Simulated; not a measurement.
Calculated with an electronic-structure code (gas phase, PBE0-D4/def2-TZVP geometries, no zero-point term in ΔE). CCSD(T)/CBS is the MP2 limit (def2-TZVPP, def2-QZVPP) plus CCSD(T) − MP2 in def2-TZVPP, frozen cores. This one scheme is used for every species. DFT in def2-TZVPP. HSE06 is defined as in plane-wave codes. def2 core potentials past Kr. For Sb outer-core shells are correlated without core-valence functions, which leaves a few kJ/mol of doubt a bond.

Consider the hydrogenolysis of a C–O bond: `[AlH2][C]#C[O][SbH2]` + H₂ → `C#[C][AlH2]` + `[OH][SbH2]`.

```
  level  ΔE (kJ/mol)
ωB97M-V        -69.4
  HSE06        -62.3
```

(1) What does CCSD(T)/CBS give? (Estimate.)

Largest T1 diagnostic among the species: 0.015.

Results:

(1) Computed: -78.8 kJ/mol. The listed levels differ from it by 9.4, 16.5 kJ/mol.

From BLYP to BHLYP (50 % exact exchange), in def2-TZVPP and without D4, ΔE moves by −12.8 kJ/mol. At CCSD(T), def2-SVP lies +25.6 kJ/mol from the extrapolated value and def2-TZVPP +4.7 kJ/mol.

CCSD(T)/CBS has its own doubt, a few kJ/mol and more with outer-core shells, so smaller differences from it don't rank the levels.

Wall times of runs on species here (2 to 9 atoms): CCSD(T)/def2-QZVPP single point, 0.15 s on 2 threads; PBE0-D4/def2-TZVP vibrational analysis (4 runs), 0.15 to 87 s each on 2 to 4 threads. They ran on Arm Neoverse V1 or Intel Xeon 6975P-C (where recorded). Some hosts were shared, and the program was a development build.
